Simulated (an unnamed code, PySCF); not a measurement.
H6AlO2Si2, charge +1, singlet, geometry from GFN2-xTB (such geometries of metal compounds can be far from the true shape), with bond 11-8 at 1.4 times its length. Base run: CASSCF(4,6)/6-31G run with PySCF.

PySCF was given this input:
```python
from pyscf import gto, scf, mcscf
import numpy

mol = gto.Mole()
mol.atom = '''
    Al   -0.00000000   -0.00000000    0.00000000
    O    -1.34954850    0.17162539    0.86370410
    Si   -2.81585377    0.35809902    1.80213194
    H    -2.63059774   -0.67488439    2.81775793
    H    -3.83237493    0.09658791    0.78666785
    H    -2.68604797    1.74179984    2.25090043
    O     1.34954850   -0.17162539   -0.86370410
    Si    2.81585377   -0.35809902   -1.80213194
    H     2.36717530   -1.28181746   -2.84054541
    H     3.72391198   -0.90225071   -0.79605049
    H     3.15476521    1.57203033   -2.38536964
'''
mol.basis = '6-31g'
mol.charge = 1
mol.verbose = 4
mol.build()

mf = scf.RHF(mol)
mf.kernel()
mc = mcscf.CASSCF(mf, 6, 4)
mc.fix_spin_(ss=0.0)
mc.kernel()
occ = numpy.linalg.eigvalsh(mc.fcisolver.make_rdm1(mc.ci, mc.ncas, mc.nelecas))[::-1]
ss = mc.fcisolver.spin_square(mc.ci, mc.ncas, mc.nelecas)[0]
print('natural occupations', occ.round(4), ' <S^2>', round(ss, 4))
```

Programs used: unnamed code, PySCF; a row that names a program was run with it.

Variants of this job, named by their change:

| change | ΔE vs base (mEh) | natural occupations | <S^2> of the state | outcome |
|---|---|---|---|---|
| base | 0.000 | 1.98 1.91 0.09 0.02 0.00 0.00 | 0.00 | converged |
| active space = 6 electrons, 4 orbitals | 29.024 | 2.00 2.00 1.98 0.02 | 0.00 | converged |
| code = unnamed | -4.882 | - | - | converged |
| state_average = 2 states | - | - | - | not converged |
| fix_spin_ = off | 0.000 | 1.98 1.91 0.09 0.02 0.00 0.00 | 0.00 | converged |
| orbitals = fixed (CASCI) | 37.294 | 2.00 1.98 0.02 0.00 0.00 0.00 | 0.00 | converged |
| orbitals = fixed (CASCI); correction = SC-NEVPT2 | (withheld) | 2.00 1.98 0.02 0.00 0.00 0.00 | 0.00 | converged |
| active space = 6 electrons, 6 orbitals | (withheld) | (withheld) | 0.00 | converged |
| code = unnamed; correction = SC-NEVPT2, all electrons | (withheld) | - | - | converged |
| start = MP2 natural orbitals | -0.726 | 1.98 1.91 0.09 0.02 0.00 0.00 | 0.00 | converged |
| conv_tol = 1e-5 | 0.133 | 1.98 1.91 0.09 0.02 0.00 0.00 | 0.00 | converged |

Question: What belongs in the gaps?

Answer: 
- orbitals = fixed (CASCI); correction = SC-NEVPT2, ΔE vs base (mEh): -356.1
- active space = 6 electrons, 6 orbitals, ΔE vs base (mEh): -47.309
- active space = 6 electrons, 6 orbitals, natural occupations: 1.98 1.98 1.98 0.02 0.02 0.02
- code = unnamed; correction = SC-NEVPT2, all electrons, ΔE vs base (mEh): -361.4

Active orbitals are taken around the Fermi level unless the row says otherwise; CASSCF can end in different local minima, and two programs can end on different orbitals. State-averaged rows give the lowest state.

The unnamed code warned in this series: other orbitals give a lower active-space energy.
